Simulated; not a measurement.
Reactions of `CO[SiH2]S[SiH](F)F`.

Program: an electronic-structure code. Geometries: PBE0-D4/def2-TZVP. ΔE: electronic, gas phase. CBS: MP2 limit from def2 TZ/QZ plus the TZ coupled-cluster correction, frozen cores. This one scheme is used for every species. Functionals use def2-TZVPP. For Ge outer-core shells are correlated without core-valence functions, which leaves a few kJ/mol of doubt a bond. Scalar relativity is left out up to krypton. One conformer a species, not always the lowest.

```json
{"reaction": "`CO[SiH2]S[SiH](F)F` + H₂O → `O[SiH](F)F` + `CO[SiH2]S`", "PBE0-D4 (eV)": "-0.42", "ωB97X-V (eV)": "-0.51", "r2SCAN-D4 (eV)": "-0.50", "ωB97M-V (eV)": "-0.51", "CCSD(T)/CBS(def2) (eV)": "-0.49"}
{"reaction": "`CO[SiH2]S[SiH](F)F` + ethanol → `CCO[SiH2]OC` + `F[SiH](F)S`", "PBE0-D4 (eV)": "-0.31", "ωB97X-V (eV)": "-0.42", "r2SCAN-D4 (eV)": "-0.38", "ωB97M-V (eV)": "-0.41", "CCSD(T)/CBS(def2) (eV)": "-0.42"}
{"reaction": "`CO[SiH2]S[SiH](F)F` + propene → `C=CC[SiH](F)F` + `CO[SiH2]S`", "PBE0-D4 (eV)": "0.70", "ωB97X-V (eV)": "0.68", "r2SCAN-D4 (eV)": "0.71", "ωB97M-V (eV)": "0.69", "CCSD(T)/CBS(def2) (eV)": "0.68"}
{"reaction": "`CO[SiH2]S[SiH](F)F` + `O[SiH](O)F` → `CO[SiH2]O[SiH](O)F` + `F[SiH](F)S`", "PBE0-D4 (eV)": "-0.50", "ωB97X-V (eV)": "-0.60", "r2SCAN-D4 (eV)": "-0.57", "ωB97M-V (eV)": "-0.59", "CCSD(T)/CBS(def2) (eV)": "-0.61"}
{"reaction": "`CO[SiH2]S[SiH](F)F` + `[NH2][GeH3]` → `F[SiH](F)[NH][GeH3]` + `CO[SiH2]S`", "PBE0-D4 (eV)": "-0.10", "ωB97X-V (eV)": "-0.16", "r2SCAN-D4 (eV)": "-0.12", "ωB97M-V (eV)": "-0.16", "CCSD(T)/CBS(def2) (eV)": "-0.19"}
{"reaction": "`CO[SiH2]S[SiH](F)F` + SiH₄ → `CO[SiH2][SiH3]` + `F[SiH](F)S`", "PBE0-D4 (eV)": "0.77", "ωB97X-V (eV)": "0.82", "r2SCAN-D4 (eV)": "0.83", "ωB97M-V (eV)": "0.89", "CCSD(T)/CBS(def2) (eV)": "0.84"}
{"reaction": "`CO[SiH2]S[SiH](F)F` + CH₃SH → `CO[SiH2]SC` + `F[SiH](F)S`", "PBE0-D4 (eV)": "0.03", "ωB97X-V (eV)": "0.04", "r2SCAN-D4 (eV)": "0.03", "ωB97M-V (eV)": "0.04", "CCSD(T)/CBS(def2) (eV)": "0.03"}
{"reaction": "`CO[SiH2]S[SiH](F)F` + `[SH][GeH3]` → `F[SiH](F)[S][GeH3]` + `CO[SiH2]S`", "PBE0-D4 (eV)": "0.01", "ωB97X-V (eV)": "0.02", "r2SCAN-D4 (eV)": "0.01", "ωB97M-V (eV)": "0.02", "CCSD(T)/CBS(def2) (eV)": "0.00"}
```

Largest T1 diagnostic: 0.012, for `CO[SiH2]S[SiH](F)F`.

Wall-clock times of runs on species here (3 to 16 atoms): PBE0-D4/def2-TZVPP single point (19 runs), 0.2 to 12 s each on 2 to 4 threads, plus one NVIDIA H100 GPU for 4 of the runs; wB97X-V/def2-TZVPP single point (19 runs), 0.5 to 16 s each on 2 to 4 threads, plus one NVIDIA H100 GPU for 4 of the runs; CCSD(T)/def2-TZVPP single point (19 runs), 0.3 s to 9.8 min each on 2 to 4 threads, plus one NVIDIA H100 GPU for 6 of the runs; PBE0-D4/def2-TZVP vibrational analysis (15 runs), 0.8 s to 5.9 min each on 2 to 4 threads, plus one NVIDIA H100 GPU for 3 of the runs. They ran on various AMD EPYC, Arm Neoverse and Intel Xeon processors (where recorded). Some hosts and some GPUs were shared, and the program was a development build.
